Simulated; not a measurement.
Values are calculated unless marked as measured or tabulated.
Question: All-electron atom: Pu2+ in [Rn] 5f6. Code: a radial shooting solver on a logarithmic mesh with Libxc functionals. Model: Dirac Kohn-Sham, BLYP, spin-unpolarised, spherical densities, finite nucleus; open shells are shared between the two j in proportion to 2j + 1; Fermi nuclear charge, rms radius 5.8948 fm. Some entries of the table are withheld. Estimate them.

orbital,occ.,eigenvalue (eV),<r> (bohr),<1/r> (bohr^-1)
1s1/2,2,-121891.9,0.01323,127.3
2s1/2,2,-22963.06,0.05470,32.35
2p1/2,2,-22187.33,(1),32.35
2p3/2,4,-17925.49,(2),23.37
3s1/2,2,-5845.100,0.1425,11.75
3p1/2,2,(3),0.1336,11.66
3p3/2,4,(4),0.1525,9.287
3d3/2,4,-3922.747,0.1313,9.192
3d5/2,6,-3724.728,0.1369,8.722
4s1/2,2,-1515.878,0.3092,5.039
4p1/2,2,-1351.610,0.3070,4.933
4p3/2,4,-1091.358,0.3440,4.116
4d3/2,4,-828.2716,0.3398,3.938
4d5/2,6,-780.7202,0.3508,3.773
4f5/2,6,-434.5443,0.3379,3.515
4f7/2,8,-421.9215,0.3433,3.453
5s1/2,2,-348.1355,0.6402,2.252
5p1/2,2,-283.0793,0.6639,2.141
5p3/2,4,-219.8134,0.7436,1.835
5d3/2,4,-124.1231,0.8283,1.612
5d5/2,6,-114.7215,0.8566,1.549
6s1/2,2,-61.8553,1.420,0.9401
6p1/2,2,-43.1030,1.590,0.8298
6p3/2,4,-33.1644,1.840,0.6997
5f5/2,2.57143,-15.5200,1.371,0.9888
7s1/2,0,-14.7577,3.503,0.3591
5f7/2,3.42857,-14.4887,1.420,0.9573
6d3/2,0,-13.5670,2.750,0.4591
6d5/2,0,-12.9257,2.871,0.4378
7p1/2,0,-10.9376,4.126,(5)
7p3/2,0,-9.5655,4.610,(6)

Answer: 
(1) 2p1/2 <r> (bohr): 0.04413
(2) 2p3/2 <r> (bohr): 0.05463
(3) 3p1/2 eigenvalue (eV): -5485.662
(4) 3p3/2 eigenvalue (eV): -4498.187
(5) 7p1/2 <1/r> (bohr^-1): 0.3039
(6) 7p3/2 <1/r> (bohr^-1): 0.2722

The run behind this needed 0.22 s on one thread of Arm Neoverse V2. The host was shared with other jobs.
